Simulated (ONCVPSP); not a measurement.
Scattering properties, ONCV potential for aluminium (Al)

* Element: aluminium (Al)
* Generator: ONCVPSP 4.0.1
* Type: optimised norm-conserving Vanderbilt (ONCV)
* Functional: PBE
* Relativity: scalar-relativistic
* Frozen core: [Ne]
* Valence charge: 3
* Reference configuration: 3s2 3p1
* Partial waves: 3s: rc 1.90 bohr, ncon 4, nbas 8, qcut 3.4 1/bohr, 3 projectors, debl 3.3 Ha; 3p: rc 2.25 bohr, ncon 4, nbas 7, qcut 2.9 1/bohr, 2 projectors, debl 0.4 Ha; d scattering state at 0.24 Ha: rc 1.75 bohr, ncon 3, nbas 7, qcut 5.1 1/bohr, 2 projectors, debl 1.2 Ha
* Local potential: polynomial inside 1.35 bohr (lpopt 5, dvloc0 2 Ha)
* Core correction: Teter function, fcfact 2, rcfact 1.55

The phase is arctan(r·R′/R) of the radial function R(r), unwrapped; energies in Ha, scanned from -2 to 5 Ha. A pole is an energy at which the radial function vanishes at the test radius. The pseudo phase is shifted by a multiple of π to meet the all-electron one at the reference energy, and phase errors are pseudo minus all-electron; the curves can meet again beyond the range given. Levels narrower than the energy grid can be missing from the lists of poles.

For each channel, where are the poles, and over which energies does the pseudopotential scatter like the atom?

```json
{"channel": "s", "radius (bohr)": "1.93", "reference energy (Ha)": "-0.28", "poles, all-electron": "1.75", "poles, pseudo": "1.75", "unbroken range about the reference energy with phases within 0.05 rad": "the whole range", "phase error 1 Ha above the reference energy (rad)": "-0.000"}
{"channel": "p", "radius (bohr)": "2.28", "reference energy (Ha)": "-0.10", "poles, all-electron": "1.24", "poles, pseudo": "1.23, 4.62", "unbroken range about the reference energy with phases within 0.05 rad": "below 2.2", "phase error 1 Ha above the reference energy (rad)": "-0.001"}
{"channel": "d", "radius (bohr)": "1.77", "reference energy (Ha)": "0.24", "poles, all-electron": "2.64", "poles, pseudo": "2.65", "unbroken range about the reference energy with phases within 0.05 rad": "below 4.5", "phase error 1 Ha above the reference energy (rad)": "-0.000"}
```

Phases in the d channel:

```csv
E (Ha),all-electron,pseudo
-1.98,1.215,1.215
-1.80,1.196,1.196
-1.62,1.174,1.174
-1.44,1.148,1.148
-1.26,1.118,1.118
-1.08,1.081,1.081
-0.90,1.037,1.036
-0.72,0.981,0.981
-0.54,0.909,0.909
-0.36,0.816,0.816
-0.18,0.690,0.690
0.00,0.517,0.517
0.18,0.282,0.282
0.36,-0.016,-0.016
0.54,-0.342,-0.342
0.72,-0.636,-0.636
0.90,-0.866,-0.866
1.08,-1.036,-1.036
1.26,-1.160,-1.160
1.44,-1.254,-1.254
1.62,-1.328,-1.328
1.80,-1.387,-1.387
1.98,-1.435,-1.435
2.16,-1.477,-1.477
2.34,-1.515,-1.514
2.52,-1.549,-1.548
2.70,-1.581,-1.580
2.88,-1.612,-1.611
3.06,-1.643,-1.642
3.24,-1.675,-1.674
3.42,-1.711,-1.709
3.60,-1.750,-1.748
3.78,-1.797,-1.792
3.96,-1.854,-1.847
4.14,-1.929,-1.917
4.32,-2.033,-2.011
4.50,-2.188,-2.147
4.68,-2.435,-2.356
4.86,-2.828,-2.684
```

Run time: the ONCVPSP run behind this took 2.7 s of wall time on one thread (processor not recorded).
